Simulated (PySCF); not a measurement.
Ac(OH)3: one run

Ac(OH)3 (singlet). PySCF 2.14.0, RKS PBE0, Ac Stuttgart RSC 1997 with ECP60, O def2-SVP, H def2-SVP; non-relativistic Hamiltonian with scalar-relativistic core potentials where named; density fitting; no spin-orbit coupling. Purpose: singlet excitations, Tamm-Dancoff PBE0.

```python
mol = gto.M(atom='''
Ac    -0.00000    -0.00000    -0.55132
O      2.13967    -0.00001     0.05964
H      3.00762    -0.00001     0.46526
O     -1.06983     1.85301     0.05964
H     -1.50380     2.60468     0.46526
O     -1.06984    -1.85301     0.05964
H     -1.50382    -2.60467     0.46526''',
    basis={'Ac': 'Stuttgart RSC 1997', 'O': 'def2-SVP', 'H': 'def2-SVP'},
    ecp={'Ac': 'Stuttgart RSC 1997'},
    charge=0, spin=0)
mf = dft.RKS(mol, xc='PBE0')
mf.grids.atom_grid = (50, 194)  # f atoms: unpruned, at least (60, 302)
mf = mf.density_fit()  # fitting sets: Ac AutoAux, O def2-universal-JKFIT, H def2-universal-JKFIT
mf.conv_tol = 1e-08; mf.max_cycle = 55
mf.kernel(dm0)  # dm0: converged density of the relaxed state
td = mf.TDA(); td.nstates = 8; td.kernel()
```

Run from Python with OMP_NUM_THREADS=4; the lines above give its settings. Where DIIS fails, smearing, a level shift and second-order steps follow.
It took 91 s on 4 threads of Arm Neoverse V1, on a shared host, from an already converged density.

Task: Where do the frontier levels lie, over both spins?

Result: HOMO -7.53 eV, LUMO -1.28 eV. 

Task: What are the Mulliken charges and spins?

Result: 
```
atom  charge (e)  spin (e)
 Ac1       1.034     0.000
  O2      -0.526     0.000
  H3       0.181     0.000
  O4      -0.526     0.000
  H5       0.181     0.000
  O6      -0.526     0.000
  H7       0.181     0.000
```

Task: Which singlet excitations follow (Tamm-Dancoff, 8 states)?

Result: 
| state | eV | oscillator strength |
| --- | --- | --- |
| 1 | 5.13 | 0.0153 |
| 2 | 5.22 | 0.0000 |
| 3 | 5.23 | 0.0160 |
| 4 | 5.23 | 0.0160 |
| 5 | 5.54 | 0.0098 |
| 6 | 5.55 | 0.0099 |
| 7 | 6.75 | 0.0000 |
| 8 | 6.75 | 0.0616 |
Functionals without range separation put charge-transfer states too low; the basis has no diffuse functions.

The geometry was relaxed with PBE0 (Ac Stuttgart RSC 1997 with ECP60, O def2-SVP, H def2-SVP).
